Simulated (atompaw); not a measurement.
Logarithmic derivatives: uranium (U), PAW (atompaw)

atompaw 4.2.0.5 input, output lines left out:

```
U 92
LDA-PW scalarrelativistic loggrid 2001 logderivrange -9 5 351
7 7 6 5 0 0
7 1 0
6 2 1
5 3 3
0 0 0
c
c
c
c
c
v
v
c
c
c
c
v
v
c
c
v
v
c
v
3
3.00 2.65 3.00 2.30
n
n
n
y
0.04
n
custom polynom2 7 10 vanderbiltortho sinc
bessel
1.65
3.00
1.95
3.00
1.20
3.00
3.00
3.00
```

The phase is arctan(r·u′/u) with u = r·R(r), unwrapped; energies in Ry, scanned from -9 to 5 Ry. A pole is an energy at which the radial function vanishes at the test radius. The pseudo phase is shifted by a multiple of π to meet the all-electron one at the reference energy, and phase errors are pseudo minus all-electron; the curves can meet again beyond the range given. Levels narrower than the energy grid can be missing from the lists of poles.

Q: For each channel, where are the poles, and over which energies does the pseudopotential scatter like the atom?

A:

| channel | radius (bohr) | reference energy (Ry) | poles, all-electron | poles, pseudo | unbroken range about the reference energy with phases within 0.05 rad | phase error 1 Ry above the reference energy (rad) |
| --- | --- | --- | --- | --- | --- | --- |
| s | 3.01 | -0.32 | -3.47, 2.51 | -3.47, 2.48 | below 4.5 | -0.001 |
| p | 3.01 | -0.09 | -1.47, 4.31 | -1.47, 3.73 | below 1.1 | -0.022 |
| d | 3.01 | -0.18 | 0.89 | 1.46 | -0.5 to 0.5 | +0.065 |
| f | 3.01 | -0.26 | -0.13, 3.96 | -0.13 | below 1.2 | +0.006 |

Phases in the d channel:

```csv
E (Ry),all-electron,pseudo
-9.00,1.458,1.467
-8.76,1.456,1.465
-8.52,1.454,1.464
-8.28,1.452,1.462
-8.04,1.451,1.461
-7.80,1.449,1.459
-7.56,1.446,1.457
-7.32,1.442,1.454
-7.08,1.443,1.455
-6.84,1.440,1.452
-6.60,1.438,1.450
-6.36,1.435,1.448
-6.12,1.432,1.446
-5.88,1.429,1.443
-5.64,1.426,1.441
-5.40,1.422,1.438
-5.16,1.418,1.435
-4.92,1.414,1.431
-4.68,1.410,1.428
-4.44,1.405,1.424
-4.20,1.400,1.420
-3.96,1.394,1.415
-3.72,1.387,1.409
-3.48,1.380,1.403
-3.24,1.372,1.396
-3.00,1.363,1.388
-2.76,1.351,1.379
-2.52,1.339,1.368
-2.28,1.323,1.354
-2.04,1.304,1.338
-1.80,1.280,1.316
-1.56,1.247,1.286
-1.32,1.202,1.245
-1.08,1.134,1.180
-0.84,1.016,1.067
-0.60,0.776,0.828
-0.36,0.178,0.204
-0.12,-0.737,-0.735
0.12,-1.196,-1.170
0.36,-1.389,-1.347
0.60,-1.493,-1.438
0.84,-1.560,-1.493
1.08,-1.609,-1.531
1.32,-1.651,-1.558
1.56,-1.688,-1.579
1.80,-1.727,-1.597
2.04,-1.769,-1.612
2.28,-1.819,-1.625
2.52,-1.885,-1.637
2.76,-1.980,-1.648
3.00,-2.134,-1.658
3.24,-2.422,-1.669
3.48,-2.980,-1.679
3.72,-3.666,-1.690
3.96,-4.080,-1.702
4.20,-4.290,-1.714
4.44,-4.407,-1.728
4.68,-4.482,-1.745
4.92,-4.534,-1.764
```

Cost: the atompaw run behind this took 14 s on one thread (processor not recorded).
